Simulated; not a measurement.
Pu III, 92 electrons, occupied as [Rn] 5f5.75 6d0.25 (fractional occupations, a model configuration).

Calculated with a radial shooting solver on a logarithmic mesh with Libxc functionals: scalar-relativistic Kohn-Sham, PBE, spin-unpolarised, spherical densities, finite nucleus; Fermi nuclear charge, rms radius 5.8948 fm.

Energy parts (eV):
part                       energy
total                  -804054.90
kinetic                 952855.94
electron-nucleus      -2040835.12
Hartree                 297264.06
exchange-correlation    -13339.78

Orbitals (lengths in bohr, moments of r in powers of bohr; <r^-3> diverges for s and p1/2):
orbital  occ.  eigenvalue (eV)   <1/r>  <r^-3>
1s          2        -122188.8   127.4       -
2s          2        -23048.66   30.06       -
2p          6        -19019.76   24.83   52070
3s          2        -5869.876   11.06       -
3p          6        -4756.649   9.598   12740
3d         10        -3819.007   8.882    1388
4s          2        -1523.909   4.836       -
4p          6        -1160.349   4.234    3387
4d         10        -804.2693   3.824   337.9
4f         14        -430.8950   3.483   76.23
5s          2        -351.0129   2.197       -
5p          6        -237.3683   1.890   820.6
5d         10        -120.3072   1.573   67.19
5f       5.75         -16.0395  0.9867   6.653
6s          2         -63.0433  0.9322       -
6p          6         -36.3393  0.7338   127.2
6d       0.25         -13.4638  0.4572   4.912
7s          0         -14.7979  0.3604       -
7p          0          -9.9105  0.2791   17.62

The highest occupied level is 6d at -13.464 eV. The configuration is held as typed, so some empty levels lie below it. The density falls to 0.001 e/bohr^3 at r = 3.81 bohr. Summed over all electrons, <r^2> = 57.95 bohr^2, which gives a Langevin (diamagnetic) susceptibility term of -45.9 x 10^-6 cm^3/mol.

Time and hardware: the run behind this took 0.18 s of wall time on one thread (processor not recorded).
